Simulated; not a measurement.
Results of a calculation; reference values are marked as such.
Lr64+, configuration [Kr] 4d3.

Level of theory: scalar-relativistic Kohn-Sham, r2SCAN, spin-polarised, spherical densities, finite nucleus; open shells are filled with parallel spins first (spin-orbit coupling, left out, can overturn this in heavy ions); meta-GGA in the generalised Kohn-Sham scheme; Fermi nuclear charge, rms radius 5.95 fm (estimated from 0.836 A^(1/3) + 0.57 fm) (a radial shooting solver on a logarithmic mesh with Libxc functionals).

Energy parts (hartree):
part                       energy
total                 -34045.6981
kinetic                43124.4372
electron-nucleus      -82554.6397
Hartree                 5805.0559
exchange-correlation    -420.5515

Orbitals (lengths in bohr, moments of r in powers of bohr; r(max) is where P^2 peaks; r(90%) holds 90 % of the orbital's charge):
| orbital | occ. | eigenvalue (hartree) | r(max) | <r^4> | r(90%) |
|---|---|---|---|---|---|
| 1s up | 1 | -5798.725 | 0.006490 | 1.045e-07 | 0.0215 |
| 1s down | 1 | -5798.725 | 0.006490 | 1.045e-07 | 0.0215 |
| 2s up | 1 | -1250.510 | 0.04013 | 0.00001339 | 0.0753 |
| 2s down | 1 | -1250.219 | 0.04012 | 0.00001339 | 0.0753 |
| 2p up | 3 | -1019.956 | 0.03564 | 0.00001396 | 0.0760 |
| 2p down | 3 | -1019.698 | 0.03564 | 0.00001395 | 0.0760 |
| 3s up | 1 | -427.5675 | 0.1140 | 0.0004480 | 0.180 |
| 3s down | 1 | -427.4809 | 0.1141 | 0.0004473 | 0.180 |
| 3p up | 3 | -364.2789 | 0.1195 | 0.0005779 | 0.193 |
| 3p down | 3 | -364.1743 | 0.1195 | 0.0005763 | 0.193 |
| 3d up | 5 | -320.2176 | 0.09809 | 0.0004419 | 0.181 |
| 3d down | 5 | -319.9951 | 0.09817 | 0.0004412 | 0.181 |
| 4s up | 1 | -201.0640 | 0.2431 | 0.006528 | 0.349 |
| 4s down | 1 | -200.3631 | 0.2430 | 0.006541 | 0.350 |
| 4p up | 3 | -177.9970 | 0.2604 | 0.008614 | 0.375 |
| 4p down | 3 | -177.3084 | 0.2604 | 0.008640 | 0.375 |
| 4d up | 3 | -160.3284 | 0.2561 | 0.008849 | 0.380 |
| 4d down | 0 | -159.6278 | 0.2561 | 0.008871 | 0.380 |

The highest occupied level is 4d up at -4362.8 eV. The spin density at the nucleus is -223.6 e/bohr^3 (1s -18.5, 2s -401.6, 3s 203.6, 4s -7.2). The density falls to 0.001 e/bohr^3 at r = 0.73 bohr.

Time and hardware: the run behind this needed 0.15 s on one thread (processor not recorded).
